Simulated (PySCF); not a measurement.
PySCF was given this input:
```python
from pyscf import gto, scf, dft

mol = gto.M(
    atom='''
C     1.90256653    0.13273951    0.22931323
C     0.49582885    0.33006446   -0.30342228
O    -0.31372959    1.12733899    0.57664253
C    -0.28997026   -0.99773531   -0.37170092
O    -1.68739764   -0.60981735   -0.24032343
H     2.44780409    1.07243547    0.22405553
H     1.87290621   -0.24272709    1.24880984
H     2.43889837   -0.57506465   -0.39490858
H     0.52050449    0.79741032   -1.29492390
H    -0.08468147    2.06137258    0.51216333
H    -0.15407281   -1.50754515   -1.32500202
H     0.00636017   -1.65370747    0.44833871
H    -1.50165895    0.33613819    0.23410841
H    -2.18759284   -1.21889740    0.33166565
''',
    basis='6-31g*',
    charge=1,
    verbose=4,
)

mf = dft.RKS(mol)
mf.xc = 'pbe'
mf.grids.atom_grid = (99, 590)
mf.grids.prune = None
mf.kernel()
```

What does this run give for the HOMO-LUMO gap, Mulliken (on the basis functions themselves) charges in atom order, total energy, HOMO energy?


```
Item                                                                                                                                                                                               Result
------------------------------------------------------------------  -------------------------------------------------------------------------------------------------------------------------------------
HOMO-LUMO gap                                                                                                                                                                                     6.74 eV
Mulliken (on the basis functions themselves) charges in atom order  C1 -0.52, C2 0.04, O3 -0.63, C4 -0.15, O5 -0.58, H6 0.22, H7 0.21, H8 0.22, H9 0.22, H10 0.47, H11 0.26, H12 0.24, H13 0.50, H14 0.50
total energy                                                                                                                                                                                 -269.5489 Eh
HOMO energy                                                                                                                                                                                     -12.14 eV
```
